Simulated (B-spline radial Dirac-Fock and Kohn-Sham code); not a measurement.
## X-ray scattering factor of U⁶⁹⁺

System: the U⁶⁹⁺ ion in the configuration [Ar] 3d5.

Model: Dirac-Fock orbitals of the configuration average with a finite nucleus. Program: a radial finite-basis atomic code. f₀ is the Fourier transform of the spherical electron density, S the Waller-Hartree incoherent function, and s = sin θ/λ.

```
s (Å⁻¹)      f₀       S
      0  23.000   0.000
   0.05  22.994   0.005
    0.1  22.977   0.022
   0.15  22.948   0.049
    0.2  22.907   0.087
   0.25  22.856   0.135
    0.3  22.793   0.194
   0.35  22.718   0.264
    0.4  22.633   0.343
   0.45  22.537   0.432
    0.5  22.430   0.531
    0.6  22.186   0.757
    0.7  21.902   1.017
    0.8  21.581   1.309
    0.9  21.226   1.631
      1  20.838   1.978
    1.1  20.422   2.348
    1.2  19.980   2.736
    1.4  19.033   3.558
    1.6  18.023   4.417
    1.8  16.975   5.291
      2  15.916   6.160
    2.5  13.353   8.226
      3  11.105  10.045
    3.5   9.295  11.588
      4   7.930  12.879
      5   6.234  14.880
      6   5.304  16.365
```

f₀ starts at the number of electrons, 23, and has fallen to half at s ≈ 2.91 Å⁻¹. The sum of ⟨r²⟩ over the electrons is 0.3148 bohr².

Values without a named source are computed, but for edge energies of neutral atoms, which are taken from tables.
